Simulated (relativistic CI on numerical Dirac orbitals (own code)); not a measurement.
Inner-shell lines of Tb³²⁺

These numbers are calculated, not measured: Dirac-Coulomb-Breit CI, separate exchange-only KLI orbitals for each configuration, a model potential for QED, unscaled Slater integrals (own radial code, finite nucleus).

Configuration list (outside the closed core 1s2 2s2 3s2 3p6 3d10): 2p6 4s2 4p3, 2p5 4s2 4p3 4d, 2p5 4s2 4p3 5s, 2p5 4s2 4p3 5d, 2p6 4s 4p4, 2p5 4s 4p4 5s. Levels of other configurations are missing.

The table holds the strongest lines. The upper levels have an inner-shell vacancy. Auger decay, open to those above the ionisation limit, is not computed, and radiative decays to configurations outside the model are missing too. Absolute energies can be off by a few tenths of a per cent, so close lines can change order. LS names give the leading component, which can be well under half, for lower levels too. Brackets number the levels in order of energy.

| E (eV) | Upper | Lower | A (s⁻¹) | gA (s⁻¹) |
| --- | --- | --- | --- | --- |
| 7587.9 | 2p5 4s2 4p3 4d 4P_5/2 [73] | 2p6 4s2 4p3 4S°_3/2 [2] | 5.39e+13 | 3.23e+14 |
| 7591.7 | 2p5 4s2 4p3 4d 2D_5/2 [79] | 2p6 4s2 4p3 4S°_3/2 [2] | 7.31e+13 | 4.39e+14 |
| 7592.0 | 2p5 4s2 4p3 4d 2D_5/2 [34] | 2p6 4s2 4p3 2P°_3/2 [1] | 2.13e+14 | 1.28e+15 |
| 7592.5 | 2p5 4s2 4p3 4d 2F_7/2 [91] | 2p6 4s2 4p3 2D°_5/2 [3] | 1.79e+14 | 1.44e+15 |
| 7592.6 | 2p5 4s2 4p3 4d 4P_5/2 [80] | 2p6 4s2 4p3 4S°_3/2 [2] | 7.26e+13 | 4.35e+14 |
| 7595.3 | 2p5 4s2 4p3 4d 2P_1/2 [106] | 2p6 4s2 4p3 2P°_1/2 [4] | 2.04e+14 | 4.07e+14 |
| 7595.3 | 2p5 4s2 4p3 4d 2D_5/2 [138] | 2p6 4s2 4p3 2P°_3/2 [5] | 2.06e+14 | 1.23e+15 |
| 7595.5 | 2p5 4s2 4p3 4d 2D_3/2 [107] | 2p6 4s2 4p3 2P°_1/2 [4] | 1.83e+14 | 7.33e+14 |
| 7595.8 | 2p5 4s2 4p3 4d 2D_3/2 [36] | 2p6 4s2 4p3 2P°_3/2 [1] | 1.16e+14 | 4.64e+14 |
| 7595.9 | 2p5 4s2 4p3 4d 2D_3/2 [139] | 2p6 4s2 4p3 2P°_3/2 [5] | 9.07e+13 | 3.63e+14 |
| 7598.1 | 2p5 4s2 4p3 4d 2F_7/2 [103] | 2p6 4s2 4p3 2D°_5/2 [3] | 6.27e+13 | 5.02e+14 |
| 7598.9 | 2p5 4s2 4p3 4d 2D_3/2 [141] | 2p6 4s2 4p3 2P°_3/2 [5] | 1.65e+14 | 6.61e+14 |
| 7599.6 | 2p5 4s2 4p3 4d 4P_1/2 [39] | 2p6 4s2 4p3 2P°_3/2 [1] | 2.01e+14 | 4.02e+14 |
| 7604.3 | 2p5 4s2 4p3 4d 2D_5/2 [112] | 2p6 4s2 4p3 2D°_5/2 [3] | 8.94e+13 | 5.36e+14 |
| 8066.2 | 2p5 4s2 4p3 5d 2D_5/2 [203] | 2p6 4s2 4p3 2P°_3/2 [1] | 5.59e+13 | 3.35e+14 |
| 8066.8 | 2p5 4s2 4p3 5d 2P_3/2 [204] | 2p6 4s2 4p3 2P°_3/2 [1] | 1.11e+14 | 4.46e+14 |
| 8067.4 | 2p5 4s2 4p3 5d 2F_7/2 [273] | 2p6 4s2 4p3 2D°_5/2 [3] | 5.97e+13 | 4.78e+14 |
| 8068.2 | 2p5 4s2 4p3 5d 2D_5/2 [278] | 2p6 4s2 4p3 2D°_5/2 [3] | 6.98e+13 | 4.19e+14 |
| 8068.8 | 2p5 4s2 4p3 5d 4P_3/2 [255] | 2p6 4s2 4p3 4S°_3/2 [2] | 8.70e+13 | 3.48e+14 |
| 8069.1 | 2p5 4s2 4p3 5d 2P_3/2 [281] | 2p6 4s2 4p3 2D°_5/2 [3] | 9.53e+13 | 3.81e+14 |
| 8072.5 | 2p5 4s2 4p3 5d 2D_3/2 [312] | 2p6 4s2 4p3 2P°_1/2 [4] | 8.08e+13 | 3.23e+14 |
| 8074.7 | 2p5 4s2 4p3 5d 2D_5/2 [351] | 2p6 4s2 4p3 2P°_3/2 [5] | 7.49e+13 | 4.49e+14 |
| 8076.0 | 2p5 4s2 4p3 5d 2F_7/2 [308] | 2p6 4s2 4p3 2D°_5/2 [3] | 4.08e+13 | 3.27e+14 |
| 8317.2 | 2p5 4s2 4p3 4d 2D_3/2 [390] | 2p6 4s2 4p3 2P°_1/2 [4] | 8.25e+13 | 3.30e+14 |
| 8318.0 | 2p5 4s2 4p3 4d 4D_3/2 [362] | 2p6 4s2 4p3 2P°_3/2 [1] | 1.41e+14 | 5.63e+14 |
| 8318.1 | 2p5 4s2 4p3 4d 2P_1/2 [378] | 2p6 4s2 4p3 4S°_3/2 [2] | 1.65e+14 | 3.30e+14 |
| 8318.3 | 2p5 4s2 4p3 4d 2D_5/2 [363] | 2p6 4s2 4p3 2P°_3/2 [1] | 1.52e+14 | 9.12e+14 |
| 8318.3 | 2p5 4s2 4p3 4d 2D_3/2 [379] | 2p6 4s2 4p3 4S°_3/2 [2] | 1.39e+14 | 5.57e+14 |
| 8319.4 | 2p5 4s2 4p3 4d 4P_1/2 [364] | 2p6 4s2 4p3 2P°_3/2 [1] | 1.72e+14 | 3.45e+14 |
| 8320.3 | 2p5 4s2 4p3 4d 2F_7/2 [386] | 2p6 4s2 4p3 2D°_5/2 [3] | 1.57e+14 | 1.26e+15 |
| 8331.7 | 2p5 4s2 4p3 4d 2P_3/2 [426] | 2p6 4s2 4p3 2P°_3/2 [5] | 1.34e+14 | 5.36e+14 |
| 8332.9 | 2p5 4s2 4p3 4d 2D_5/2 [427] | 2p6 4s2 4p3 2P°_3/2 [5] | 1.48e+14 | 8.86e+14 |
| 8336.8 | 2p5 4s2 4p3 4d 4P_5/2 [401] | 2p6 4s2 4p3 4S°_3/2 [2] | 5.72e+13 | 3.43e+14 |
| 8803.6 | 2p5 4s2 4p3 5d 2F_5/2 [481] | 2p6 4s2 4p3 4S°_3/2 [2] | 6.04e+13 | 3.62e+14 |
| 8803.9 | 2p5 4s2 4p3 5d 2D_5/2 [454] | 2p6 4s2 4p3 2P°_3/2 [1] | 6.52e+13 | 3.91e+14 |

Timing: the calculation behind this took 1.6 s of wall time on one thread (processor not recorded).
